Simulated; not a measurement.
System: C2H2Cl2, charge 0, singlet. C2H2Cl2 ((E)-1,2-dichloroethene, SMILES Cl/C=C/Cl).
B3LYP-D3(BJ)/def2-TZVP minimum from the program:
```xyz
6

Cl     2.1224     0.3583    -0.0131
C      0.5508    -0.3656     0.0034
C     -0.5508     0.3656    -0.0034
Cl    -2.1224    -0.3583     0.0131
H      0.5535    -1.4450     0.0193
H     -0.5535     1.4450    -0.0193
```

Wanted: atomisation energy (electronic, to ground-state atoms), in kcal/mol. Radicals and triplets start from unrestricted determinants; spin-orbit coupling is neglected. CBS(X,Y): correlation extrapolated as X^-3, Hartree-Fock from the larger set (Q,5: extrapolated as (X+1)exp(-9√X)). A bracket is a step between two methods taken in the basis named. The functionals are non-relativistic, so their misses hold any scalar relativity. Double hybrids freeze cores in their MP2 part. 'core' is core correlation in cc-pwCVTZ (1s frozen past Ne), 'X2C' scalar relativity in cc-pVTZ-DK, both at CCSD(T). Where a partner has so few electrons that a lower coupled-cluster level is exact, that level stands in. The restricted determinant of C2H2Cl2 (Cl/C=C/Cl, singlet) is unstable towards broken spin symmetry in at least one set run.

CCSD(T)/CBS(cc-pV(Q+d)Z,cc-pV(5+d)Z) + [CCSDT(Q) - CCSD(T)]/cc-pV(D+d)Z + core + X2C gives 522.4 kcal/mol.

**Question.** What does PBE/def2-TZVPD give here, and how do the other levels compare?

**Answer.** PBE gives 540.6 kcal/mol, 18.2 kcal/mol above it. Differences of the others: r2SCAN/def2-TZVPD 2.1; B3LYP/def2-TZVPD -9.5; PBE0/def2-TZVPD 4.2; wB97M-V/def2-TZVPD 0.2; B2PLYP/def2-TZVPD -9.6; CCSD(T)/CBS(cc-pV(Q+d)Z,cc-pV(5+d)Z) + core + X2C -0.6 kcal/mol. Nearer than PBE: r2SCAN/def2-TZVPD, B3LYP/def2-TZVPD, PBE0/def2-TZVPD, wB97M-V/def2-TZVPD, B2PLYP/def2-TZVPD, CCSD(T)/CBS(cc-pV(Q+d)Z,cc-pV(5+d)Z) + core + X2C.
